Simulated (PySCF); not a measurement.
Telling isomers of C$_{3}$H$_{2}$FN$_{3}$ apart by NMR

All values are calculated (PySCF 2.14): shielding tensors at PBE0/pcSseg-1 (GIAO), J couplings at B3LYP/pcJ-1, coordinates at the GFN2-xTB level. One computed conformer, one averaged value for each set of equivalent atoms, non-relativistic, no solvent.

References, each an isolated molecule treated in the same way: 1H and 13C vs TMS. Multiplet labels drop J under 1 Hz and among equivalent protons, and merge close values. Unscaled 3J(H,H) run several per cent high. One-bond C–F couplings are unscaled and too large by tens of Hz. Shifts are as computed. Against solution values, carbons near 30 ppm lie about +3 ppm off and those near 130 ppm about +5 ppm. Of 1211 compounds with measured shifts, 218 miss one by over three times the rms of a fit or turn the order of signals round; such compounds aren't used in these exercises.

(1) Tabulate the signals of `Fc1cncnn1`, `Fc1ccnnn1`, `Fc1cnnnc1` and their relative energies.

(2) What is the quickest way to tell Fc1ccnnn1 from Fc1cnnnc1?

(3) What is the quickest way to tell Fc1cncnn1 from Fc1ccnnn1?

(4) What is the quickest way to tell Fc1cncnn1 from Fc1cnnnc1?

Results:

(1) 
```json
{"SMILES": "Fc1cncnn1", "carbon types": "1×C 2×CH", "δC": "178.3, 162.3, 143.3", "δH": "10.05 (d, 1H), 8.61 (d, 1H)", "E rel. (kcal/mol)": "0.0"}
{"SMILES": "Fc1ccnnn1", "carbon types": "1×C 2×CH", "δC": "176.4, 155.7, 110.6", "δH": "9.29 (dd, 1H), 6.99 (dd, 1H)", "E rel. (kcal/mol)": "15.2"}
{"SMILES": "Fc1cnnnc1", "carbon types": "1×C 2×CH", "δC": "169.0, 143.6", "δH": "9.32 (s, 2H)", "E rel. (kcal/mol)": "20.9"}
```

Energies are electronic energies at PBE0/pcSseg-1 on these geometries, without zero-point or thermal terms, each for the one conformer computed, which needn't be the lowest.

(2) Count the carbon signals: 3 against 2. The first has an aromatic CH at 110.6 ppm, the second an aromatic CH next to a ring nitrogen at 143.6 ppm. Their most deshielded carbons lie at 176.4 and 169.0 ppm.

(3) Both give the same number of carbon signals, with the same numbers of each carbon type, so the positions decide. The first has an aromatic CH next to a ring nitrogen at 143.3 ppm, the second an aromatic CH at 110.6 ppm. Their most deshielded carbons lie at 178.3 and 176.4 ppm. In the proton spectra the most deshielded non-exchanging signals are 10.05 (d, J = 5.5 Hz, 1H) and 9.29 (dd, J = 12.5, 6.6 Hz, 1H).

(4) Count the carbon signals: 3 against 2. The first has an aromatic CH between two ring heteroatoms at 162.3 ppm, the second an aromatic carbon bearing fluorine (C) at 169.0 ppm. Their most deshielded carbons lie at 178.3 and 169.0 ppm. In the proton spectra the most deshielded non-exchanging signals are 10.05 (d, J = 5.5 Hz, 1H) and 9.32 (s, 2H).

Wall-clock times with 9 atoms in the input: PBE0/pcSseg-1 NMR shielding (3 runs), 8.5 to 11 s each; B3LYP/pcJ-1 indirect spin-spin coupling (3 runs), 35 to 37 s each. They ran on one thread of Arm Neoverse V1 or Arm Neoverse V2. Each time covers all that its run computed. The hosts were shared with other jobs, which can slow a run.
